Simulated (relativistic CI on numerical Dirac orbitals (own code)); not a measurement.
Radial Dirac CI calculation of U+.

Command:

```sh
python run_levels.py task.json out
```

Input:

```
atom U  Z=92  charge=1  electrons=91
nucleus A=238  rms_radius_fm=5.8571
hamiltonian dirac-coulomb  breit=on  qed=on  c_scale=1
orbitals kli  potential=per-configuration
slater_scale 0.6
correlation none
mixing on
grid step=0.0125 r_max=161.8
scf mixing=0.4 start=green max_iterations=150 tolerance=1e-10 node_fill=0.05
configurations
  [Rn] 5f3 7s2
  [Rn] 5f2 6d 7s2
end
```

Output:

```
SCF 1: [Rn] 5f3 7s2
 iter      energy (Ha)   residual   last orbital (Ha)
    1    -28025.182043   2.19e+00     -0.51926
    2    -28049.133468   9.12e-01     -0.41539
    3    -28051.432443   4.36e-01     -0.47867
    4    -28051.961015   1.02e-01     -0.54421
    5    -28051.966647   1.43e-01     -0.57218
    6    -28051.978388   7.17e-02     -0.42447
    7    -28051.977317   1.50e-01     -0.35532
    8    -28051.976709   1.55e-01     -0.35198
    9    -28051.976960   1.49e-01     -0.35767
   10    -28051.978288   1.39e-01     -0.36387
   11    -28051.978750   1.33e-01     -0.36914
   12    -28051.978838   1.38e-01     -0.36240
   13    -28051.978855   1.54e-01     -0.33879
   14    -28051.978656   4.86e-02     -0.50186
   15    -28051.978527   2.38e-03     -0.58532
   16    -28051.978552   4.92e-04     -0.58541
   17    -28051.978554   8.88e-05     -0.58553
   18    -28051.978558   5.29e-06     -0.58552
   19    -28051.978559   2.18e-06     -0.58552
   20    -28051.978559   3.80e-07     -0.58552
   21    -28051.978559   6.57e-08     -0.58552
   22    -28051.978559   1.47e-08     -0.58552
   23    -28051.978559   7.50e-09     -0.58552
   24    -28051.978559   9.12e-10     -0.58552
   25    -28051.978559   2.26e-10     -0.58552
   26    -28051.978559   3.94e-11     -0.58552
SCF 2: [Rn] 5f2 6d 7s2
 iter      energy (Ha)   residual   last orbital (Ha)
    1    -28026.622374   2.17e+00     -0.51926
    2    -28049.005459   9.23e-01     -0.42674
    3    -28051.525056   3.82e-01     -0.46306
    4    -28051.925274   6.31e-02     -0.50703
    5    -28051.928426   4.79e-02     -0.50826
    6    -28051.932860   2.32e-03     -0.51240
    7    -28051.932907   1.73e-03     -0.51262
    8    -28051.933077   1.35e-04     -0.51352
    9    -28051.933070   1.24e-05     -0.51359
   10    -28051.933070   6.38e-06     -0.51359
   11    -28051.933070   3.97e-07     -0.51360
   12    -28051.933070   1.80e-07     -0.51360
   13    -28051.933070   3.87e-08     -0.51360
   14    -28051.933070   2.67e-08     -0.51360
   15    -28051.933070   1.04e-08     -0.51360
   16    -28051.933070   3.65e-09     -0.51360
   17    -28051.933070   7.08e-10     -0.51360
   18    -28051.933070   2.15e-12     -0.51360
orbital energies (Ha): 5d3/2 -4.2436  5d5/2 -3.9530  6s -2.2186  6p1/2 -1.5705  6p3/2 -1.2445  7s -0.5855  5f5/2 -0.6047  5f7/2 -0.5747
configuration averages (Ha): Dirac-Coulomb, Breit, QED
  5f3                         -28051.978559   37.565164   26.433441
  5f2 6d                      -28051.933070   37.568688   26.434261
levels: no., configuration, term, J, E (cm-1), weight
   1 5f3                    4I*  9/2              0.0  0.81
   2 5f3                    4I*  11/2          4309.2  0.94
   3 5f3                    4F*  3/2           6854.6  0.60
   4 5f3                    4I*  13/2          7892.8  0.89
   5 5f3                    2H*  9/2           8747.1  0.36
   6 5f3                    4F*  5/2           9679.2  0.65
   7 5f3                    4S*  3/2          10783.3  0.58
   8 5f3                    4I*  15/2         10905.9  0.73
   9 5f3                    2G*  7/2          10949.7  0.48
  10 5f3                    4G*  5/2          11150.1  0.70
  11 5f2 6d                 4K   11/2         11593.1  0.67
  12 5f3                    4G*  7/2          13180.6  0.65
  13 5f2 6d                 4I   9/2          13412.3  0.67
  14 5f2 6d                 4G   5/2          14084.7  0.59
lowest total energy -27988.064621 Ha
end: converged
```

Against the reference input this run has: Slater scale 0.6, SCF tolerance 1e-10. The reference run ends at -27988.095549 Ha with Breit and QED terms.

With so few configurations and no correlation, terms lie too far apart (by 10 to 50 % or more near neutrality), their order can be wrong, and levels of other configurations are missing. Terms and fine structure of an open d or f shell near neutrality can be off by tens of per cent either way. Levels that differ in their count of f electrons can be misplaced by tens of thousands of cm⁻¹.
